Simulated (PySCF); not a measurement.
Calculation: B3LYP-D3(BJ)/def2-TZVP // PBE0-D3(BJ)/def2-SVP in PySCF. Isolated molecules, 0 K electronic values unless said otherwise. B3LYP has the VWN-RPA correlation part, as in Gaussian. Delta-SCF ions had no search for a lower state. Excitations are Tamm–Dancoff values on a coarser integration grid. The basis has no diffuse functions, so Rydberg states are missing or too high.

Reference species: [Al(CH3)3(NH3)] (neutral, multiplicity 1).

```json
{
  "HOMO": "-6.56 eV",
  "S1 oscillator strength": "0.012",
  "vertical ionisation energy (Delta-SCF)": "8.67 eV",
  "S1 excitation (TDA)": "5.27 eV"
}
```

Changed species: [Al(CH3)3(CO)] (adduct with CO; the reference has adduct with NH3).

Question: Predict the effect on the HOMO, S1 oscillator strength, vertical ionisation energy (Delta-SCF) and S1 excitation (TDA).

Answer: the HOMO drops by 0.59 eV, to -7.15 eV; the S1 oscillator strength falls by 0.012, to 0.000; the vertical ionisation energy (Delta-SCF) increases by 0.56 eV, to 9.23 eV; the S1 excitation (TDA) drops by 1.34 eV, to 3.93 eV.
